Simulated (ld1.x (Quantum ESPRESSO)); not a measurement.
**Transferability test, ultrasoft potential for Pu (Z = 94)**

ld1.x (Quantum ESPRESSO) 7.5 input, shortened:

```
&input
   title='Pu', zed=94., rel=1, dft='PBESOL', iswitch=3,
   config='[Rn] 5f6 6d0 7s0.5 7p0'
 /
 &inputp
   pseudotype=3, tm=.true., lloc=-1, rcloc=2.75,
   nlcc=.true., new_core_ps=.true.,
   which_augfun='PSQ', rmatch_augfun=0.95
 /
8
6S  1  0   2.00   0.00  1.95  2.30  0.0
7S  2  0   0.50   0.00  1.95  2.30  0.0
6P  2  1   6.00   0.00  2.70  2.95  0.0
7P  3  1   0.00   0.00  2.70  2.95  0.0
6D  3  2   0.00   0.00  2.75  3.80  0.0
6D  3  2   0.00  -0.30  2.75  3.80  0.0
5F  4  3   6.00   0.00  1.15  1.50  0.0
5F  4  3   0.00   2.95  1.15  1.50  0.0
 &test
   configts(1)='5f6 6s2 6p6 6d0 7s0.5 7p0'
 /
```

Energies are relative to the spin-unpolarised reference configuration 5f6 6s2 6p6 6d0 7s0.5 7p0; without spin polarisation the order of configurations can differ from experiment.

Its overlap operator is not positive definite in a basis up to 400 Ry (lowest eigenvalue p -0.78), so the file is unfit for use: the generalised eigenproblem breaks down once the basis is large enough, and its test numbers describe a broken file.

```tsv
valence configuration	charge	ΔE all-electron (eV)	error AE − PS (meV)
5f6 6s2 6p6 6d0 7s2 7p0	0	-11.488	+6.1
5f6 6s2 6p6 6d0 7s1 7p0	+1	-5.133	+3.2
5f6 6s2 6p6 6d0 7s0 7p0	+2	6.516	-5.9
5f5 6s2 6p6 6d0 7s2 7p0	+1	-4.293	-211
5f5 6s2 6p6 6d0 7s0 7p0	+3	28.204	-388
5f6 6s1 6p6 6d0 7s2 7p0	+1	42.670	-436
5f6 6s2 6p6 6d0 7s1 7p1	0	-8.445	+10
```

Levels in the configuration 5f6 6s1 6p6 6d0 7s2 7p0:

```json
{"level": "5f", "all-electron (eV)": "-12.558", "pseudo (eV)": "-13.164"}
{"level": "6s", "all-electron (eV)": "-59.713", "pseudo (eV)": "-60.635"}
{"level": "6p", "all-electron (eV)": "-32.348", "pseudo (eV)": "-32.737"}
{"level": "7s", "all-electron (eV)": "-10.319", "pseudo (eV)": "-10.384"}
```

The ghost test of this file was not conclusive.

Cost: the run behind this took 2.7 s on one thread (processor not recorded).
